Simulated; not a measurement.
Valence configurations of neutral plutonium (all share [Rn]). Method: Dirac Kohn-Sham, LDA (Slater exchange, Perdew-Wang correlation), spin-unpolarised, spherical densities, finite nucleus; open shells are shared between the two j in proportion to 2j + 1; Fermi nuclear charge, rms radius 5.8948 fm; computed with a radial shooting solver on a logarithmic mesh with Libxc functionals. Energies are relative to 5f6 7s2; eigenvalues in eV.

valence          E (eV)  e(5f5/2)  e(5f7/2)  e(6d3/2)  e(6d5/2)  e(7p1/2)
5f6 7s2           0.000    -2.652    -1.638         -         -         -
5f6 7p2           6.356    -5.396    -4.370         -         -    -2.819
5f5 7s2 7p1       3.152    -8.282    -7.165         -         -    -2.653
5f6 7s1 7p1       3.053    -4.097    -3.077         -         -    -2.226
5f4 6d2 7s2       5.677    -9.235    -8.041    -3.600    -2.928         -
5f5 6d1 7s2       1.627    -5.796    -4.690    -2.705    -2.160         -
5f5 6d1 7p2       8.621    -8.509    -7.396    -4.864    -4.222    -3.034
5f4 7s2 7p2      11.335   -14.568   -13.354         -         -    -3.711
5f5.5 7s2 7p0.5   1.001    -5.350    -4.284         -         -    -2.087

NIST lists [Rn] 5f6 7s2 as the ground configuration; this level of theory agrees among the configurations tried. The energies are those of spherical spin-averaged densities, not of single terms. No valid solution was reached for [Rn] 5f7 7s1.

Run times: 10 timed runs behind this (1 unconverged or failed) lasted 0.26 to 2.6 s of wall time each (median 0.28 s), on one thread (processor not recorded).
